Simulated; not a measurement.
All-electron atom: Np V in [Rn] 5f2.5 7p0.5 (fractional occupations, a model configuration).

All-electron calculation, Dirac Kohn-Sham, HCTH/407, spin-unpolarised, spherical densities, point nucleus; open shells fill j = l - 1/2 first. Program: a radial shooting solver on a logarithmic mesh with Libxc functionals.

Energy parts (eV):
part                       energy
total                  -786171.44
kinetic                 970658.30
electron-nucleus      -2032183.83
Hartree                 289015.78
exchange-correlation    -13661.68

Orbitals (lengths in bohr, moments of r in powers of bohr; r(max) is where P^2 peaks):
1s1/2: occ. 2; eigenvalue (eV) -118955.0; r(max) 0.007954; <r> 0.01342; <r^2> 0.0002535; <r^4> 1.845e-07
2s1/2: occ. 2; eigenvalue (eV) -22358.45; r(max) 0.04772; <r> 0.05555; <r^2> 0.003729; <r^4> 0.00002490
2p1/2: occ. 2; eigenvalue (eV) -21567.55; r(max) 0.03396; <r> 0.04493; <r^2> 0.002565; <r^4> 0.00001421
2p3/2: occ. 4; eigenvalue (eV) -17526.42; r(max) 0.04303; <r> 0.05530; <r^2> 0.003728; <r^4> 0.00002733
3s1/2: occ. 2; eigenvalue (eV) -5701.494; r(max) 0.1348; <r> 0.1447; <r^2> 0.02413; <r^4> 0.0008851
3p1/2: occ. 2; eigenvalue (eV) -5342.638; r(max) 0.1247; <r> 0.1359; <r^2> 0.02166; <r^4> 0.0007496
3p3/2: occ. 4; eigenvalue (eV) -4408.266; r(max) 0.1427; <r> 0.1545; <r^2> 0.02776; <r^4> 0.001207
3d3/2: occ. 4; eigenvalue (eV) -3844.125; r(max) 0.1096; <r> 0.1331; <r^2> 0.02079; <r^4> 0.0007607
3d5/2: occ. 6; eigenvalue (eV) -3655.506; r(max) 0.1143; <r> 0.1386; <r^2> 0.02241; <r^4> 0.0008713
4s1/2: occ. 2; eigenvalue (eV) -1497.222; r(max) 0.2997; <r> 0.3142; <r^2> 0.1116; <r^4> 0.01785
4p1/2: occ. 2; eigenvalue (eV) -1335.126; r(max) 0.2956; <r> 0.3123; <r^2> 0.1112; <r^4> 0.01813
4p3/2: occ. 4; eigenvalue (eV) -1089.693; r(max) 0.3304; <r> 0.3491; <r^2> 0.1384; <r^4> 0.02792
4d3/2: occ. 4; eigenvalue (eV) -832.6956; r(max) 0.3178; <r> 0.3452; <r^2> 0.1373; <r^4> 0.02906
4d5/2: occ. 6; eigenvalue (eV) -787.6472; r(max) 0.3278; <r> 0.3561; <r^2> 0.1459; <r^4> 0.03272
4f5/2: occ. 6; eigenvalue (eV) -449.1896; r(max) 0.2777; <r> 0.3440; <r^2> 0.1385; <r^4> 0.03410
4f7/2: occ. 8; eigenvalue (eV) -437.3080; r(max) 0.2821; <r> 0.3494; <r^2> 0.1427; <r^4> 0.03611
5s1/2: occ. 2; eigenvalue (eV) -369.6267; r(max) 0.6207; <r> 0.6519; <r^2> 0.4751; <r^4> 0.3160
5p1/2: occ. 2; eigenvalue (eV) -306.0487; r(max) 0.6379; <r> 0.6770; <r^2> 0.5146; <r^4> 0.3771
5p3/2: occ. 4; eigenvalue (eV) -246.7682; r(max) 0.7095; <r> 0.7552; <r^2> 0.6398; <r^4> 0.5833
5d3/2: occ. 4; eigenvalue (eV) -153.5956; r(max) 0.7633; <r> 0.8396; <r^2> 0.7997; <r^4> 0.9584
5d5/2: occ. 6; eigenvalue (eV) -144.6760; r(max) 0.7864; <r> 0.8666; <r^2> 0.8518; <r^4> 1.088
6s1/2: occ. 2; eigenvalue (eV) -90.2884; r(max) 1.302; <r> 1.398; <r^2> 2.174; <r^4> 6.634
6p1/2: occ. 2; eigenvalue (eV) -70.7939; r(max) 1.407; <r> 1.532; <r^2> 2.621; <r^4> 9.813
6p3/2: occ. 4; eigenvalue (eV) -59.6472; r(max) 1.579; <r> 1.720; <r^2> 3.301; <r^4> 15.56
5f5/2: occ. 2.5; eigenvalue (eV) -46.0468; r(max) 0.9809; <r> 1.227; <r^2> 1.780; <r^4> 5.744
5f7/2: occ. 0; eigenvalue (eV) -44.8729; r(max) 0.9980; <r> 1.251; <r^2> 1.849; <r^4> 6.208
7p1/2: occ. 0.5; eigenvalue (eV) -26.9164; r(max) 3.187; <r> 3.373; <r^2> 12.57; <r^4> 215.0
7p3/2: occ. 0; eigenvalue (eV) -24.5660; r(max) 3.515; <r> 3.677; <r^2> 14.90; <r^4> 298.1

The highest occupied level is 7p1/2 at -26.916 eV. The configuration is held as typed, so some empty levels lie below it. Summed over all electrons, <r^2> = 51.22 bohr^2, which gives a Langevin (diamagnetic) susceptibility term of -40.6 x 10^-6 cm^3/mol.

Timing: the run behind this took 0.3 s of wall time on one thread (processor not recorded).
